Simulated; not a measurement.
Input for the program:
Input:
```yaml
crystal:
  periodic: [false, false, false]
  atoms:
    - {symbol: F, position_ang: [-0.00000000, -0.00000000, -0.10443316]}
    - {symbol: H, position_ang: [0.00000000, 0.00000000, 0.93989843]}
basis:
  gaussian:
    orbitals: 6-31+G_.json
hamiltonian:
  xc: hf
total_charge: 1
magnetization: {spin_polarized: true, initial_magnetization: 1}
```
The basis file holds 6-31+G* in the JSON format of the Basis Set Exchange.

Question: What does this run give for the <S^2>, total energy, number of basis functions?

Answer: 
| Quantity | Value |
|---|---|
| <S^2> | 0.755 |
| total energy | -99.489065 Ha |
| number of basis functions | 21 |
